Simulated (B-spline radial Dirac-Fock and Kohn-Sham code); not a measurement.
Magnetic form factor of the 4d shell of Es⁶⁰⁺

System: einsteinium as Es⁶⁰⁺, [Kr] 4d3.

Calculated with a radial atomic solver, using relativistic Hartree-Fock (Dirac-Fock) wave functions, averaged over the configuration. ⟨j_K⟩ is the integral of the 4d radial density with the spherical Bessel function j_K(4πsr), s = sin θ/λ.

| s (Å⁻¹) | ⟨j0⟩ | ⟨j2⟩ | ⟨j4⟩ |
| --- | --- | --- | --- |
| 0 | 1.0000 | 0.0000 | 0.0000 |
| 0.05 | 0.9984 | 0.0006 | 0.0000 |
| 0.06 | 0.9977 | 0.0009 | 0.0000 |
| 0.07 | 0.9968 | 0.0013 | 0.0000 |
| 0.09 | 0.9948 | 0.0021 | 0.0000 |
| 0.11 | 0.9922 | 0.0031 | 0.0000 |
| 0.13 | 0.9892 | 0.0043 | 0.0000 |
| 0.16 | 0.9836 | 0.0065 | 0.0000 |
| 0.2 | 0.9745 | 0.0101 | 0.0000 |
| 0.25 | 0.9604 | 0.0157 | 0.0001 |
| 0.3 | 0.9435 | 0.0224 | 0.0002 |
| 0.37 | 0.9151 | 0.0334 | 0.0004 |
| 0.45 | 0.8768 | 0.0481 | 0.0009 |
| 0.55 | 0.8209 | 0.0690 | 0.0019 |
| 0.67 | 0.7447 | 0.0966 | 0.0040 |
| 0.83 | 0.6328 | 0.1346 | 0.0087 |
| 1.01 | 0.5020 | 0.1745 | 0.0171 |
| 1.23 | 0.3493 | 0.2124 | 0.0321 |
| 1.51 | 0.1875 | 0.2352 | 0.0572 |

Radial moments of the shell: ⟨r²⟩ = 0.08739, ⟨r⁴⟩ = 0.01112, ⟨r⁶⟩ = 0.001841 in powers of bohr.
